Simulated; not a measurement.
Results at the PBE0-D4/def2-TZVP geometry: HOMO energy (PBE/def2-TZVPP) -6.31 eV; ideal-gas entropy at 298 K and 1 bar (rigid rotor, harmonic PBE0-D4/def2-TZVP) 390 J/(mol·K); HOMO energy (B3LYP/def2-TZVPP) -7.21 eV.

Each molecule was computed in one conformer, which needn't be the lowest.

**Question.** Which molecule gave them?
A. `[CH3][GaH][B]1CS1`
B. `B1C=C1`
C. `B1C[SiH2]C1`
D. `C#CC=[Se]`

**Answer.** A. The others give `B1C=C1`: -6.70, 240, -7.82; `B1C[SiH2]C1`: -6.71, 294, -7.74; `C#CC=[Se]`: -5.34, 296, -6.28.

B3LYP here is the variant with VWN-RPA as its local correlation; programs differ in this.

Wall-clock times of runs on species here: PBE0-D4/def2-TZVP vibrational analysis (4 runs), 16 s to 3.4 min each. They ran on 2 to 4 threads of various Arm Neoverse and Intel Xeon processors. Shared hosts; development build.
